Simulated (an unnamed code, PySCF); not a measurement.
In(H)2(Me)(NH3) (CH8InN), SMILES N.[CH3][InH2] (of its parts, which are bonded in the computed structure), neutral, multiplicity 1.

Coordinates come from a PBE0-D3(BJ)/def2-SVP optimisation. The structure was generated by enumeration; whether it is a known compound was not checked. The def2 effective core potentials stand for the cores of In; spin–orbit coupling is left out.

Vertical ionisation energy (IE) and electron affinity (EA) in eV. Rows of orbital energies are one-electron estimates. Where ΔSCF, EOM or ADC give a negative EA the extra electron is unbound and the value depends on the basis.

| level | IE | EA |
|---|---|---|
| −ε(HOMO), −ε(LUMO), CAM-B3LYP/def2-TZVP (PySCF) | 8.13 | -0.30 |
| −ε(HOMO), −ε(LUMO), PBE/def2-TZVP (PySCF) | 5.66 | 1.15 |
| ΔSCF, CAM-B3LYP/def2-SVPD (unnamed code), final states of multiplicity 2 and 2 | 9.02 | -0.77 |
| ΔSCF, PBE/def2-SVPD (unnamed code), final states of multiplicity 2 and 2 | [?] | [?] |

Complete the blanks. (An estimate is asked for; the answer gives what the named calculation found.)


- ΔSCF, PBE/def2-SVPD (unnamed code), final states of multiplicity 2 and 2, IE: 8.71
- ΔSCF, PBE/def2-SVPD (unnamed code), final states of multiplicity 2 and 2, EA: -0.56

What vertical singlet–triplet gap does ΔSCF give with CAM-B3LYP/def2-SVPD (unnamed code) and with PBE/def2-SVPD (unnamed code)? (Estimate from the structure and the level; the computed values follow.)

5.70 and 5.11 eV (triplet above singlet where positive).
